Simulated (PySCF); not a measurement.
**How methods differ on the fine-structure interval of Hs¹⁰³⁺**

Hs¹⁰³⁺ [He] 2s2 2p1 [2p1/2^1, M_J = 1/2] → Hs¹⁰³⁺ [He] 2s2 2p1 [2p3/2^1, M_J = 3/2], as a difference of total energies. Calculation: PySCF 2.14, in an uncontracted even-tempered set (15 s from 120 bohr⁻², ratio 2.4; 14 p from 160 bohr⁻², ratio 2.4; 5 d from 500 bohr⁻², ratio 2.6; 4 f from 750 bohr⁻², ratio 2.6); the two-component X2C-1e Hamiltonian. Correlated levels: nothing frozen; the 22 highest virtual spinors dropped. "Screened" scales the spin-orbit matrix elements by Boettger's factors to mimic the two-electron term; Breit and QED terms are absent.

```tsv
method	fine-structure interval (cm⁻¹)
GHF (screened spin-orbit)	75606000
GMP2 (screened spin-orbit)	75573000
GHF (bare spin-orbit)	77601000
```
